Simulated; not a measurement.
`[CH3][Sc]([CH3])[CH3]` + H₂O → `[CH3][Sc]([CH3])[OH]` + CH₄ at 400 K and 1 bar (formal hydrolysis of the Sc–C bond).

Isolated molecules relaxed with PBE0-D4/def2-TZVP; ΔE leaves out vibrations. CCSD(T)/CBS is the MP2 limit (def2-TZVPP, def2-QZVPP) plus CCSD(T) − MP2 in def2-TZVPP, frozen cores. This one scheme is used for every species. For Sc outer-core shells are correlated without core-valence functions, which leaves a few kJ/mol of doubt a bond. Scalar relativity is left out up to krypton. Each species was taken in one conformer, which may not be the lowest.

| species | CCSD(T)/CBS energy (Eh) | H − E (kJ/mol) | S (J/(mol·K)) |
| --- | --- | --- | --- |
| `[CH3][Sc]([CH3])[CH3]` | -879.72640 | 306.3 | 459.2 |
| H₂O | -76.37941 | 69.8 | 198.6 |
| `[CH3][Sc]([CH3])[OH]` | -915.72205 | 248.5 | 458.7 |
| CH₄ | -40.46206 | 131.3 | 197.2 |

H − E and S are ideal-gas, rigid-rotor, harmonic terms from PBE0-D4/def2-TZVP, for one conformer and one mirror image of each species. 1 Eh = 2625.50 kJ/mol, R = 8.31446 J/(mol·K).

Problem. By hand: ΔE, ΔH, ΔS and ΔG.

Solution. ΔE = (-915.72205) + (-40.46206) − (-879.72640) − (-76.37941) = -0.07830 Eh = -205.6 kJ/mol. Δ(H − E) = 248.5 + 131.3 − 306.3 − 69.8 = 3.7, so ΔH = -201.9 kJ/mol. ΔS = 458.7 + 197.2 − 459.2 − 198.6 = -1.9 J/(mol·K). ΔG = -201.9 − 400 × (-1.9)/1000 = -201.1 kJ/mol.

Problem. By hand: the equilibrium constant, and the temperature at which ΔG would vanish if ΔH and ΔS stayed fixed.

Solution. log₁₀ K = −ΔG/(RT ln 10) = 26.3. ΔG = 0 at ΔH/ΔS = 106263 K, far beyond where these terms or the molecules hold.

The number of gas molecules stays the same, so ΔS is small and ΔH decides. A doubt of 5 kJ/mol in ΔE shifts log₁₀ K by 0.7 here. Other conformers and mirror images would add mixing entropy, several J/(mol·K) or more a flexible species. Modes under 60 cm⁻¹, often nearly free rotors, make the harmonic entropy too high. These are equilibria of isolated gas molecules and say nothing of rates. Largest T1 diagnostic: 0.013 (customary marks: 0.02 for closed shells, 0.045 for open ones).

Wall-clock times of runs on species here (3 to 13 atoms): PBE0-D4/def2-TZVPP single point (4 runs), 0.2 to 3.6 s each on 2 to 4 threads; CCSD(T)/def2-QZVPP single point (2 runs), 1.4 to 4.8 s each on 2 threads; PBE0-D4/def2-TZVP relaxation (4 runs), 0.8 s to 1.9 min each on 2 to 4 threads; MP2/def2-QZVPP single point (2 runs), 15 to 27 s each on 4 threads; PBE0-D4/def2-TZVP vibrational analysis (4 runs), 0.8 s to 3.1 min each on 2 to 4 threads; CCSD(T)/def2-TZVPP single point (4 runs), 0.3 s to 2.7 min each on 2 to 4 threads. They ran on Arm Neoverse V2 or Intel Xeon Platinum 8259CL (where recorded). Some hosts were shared with other jobs. The program was a development build.
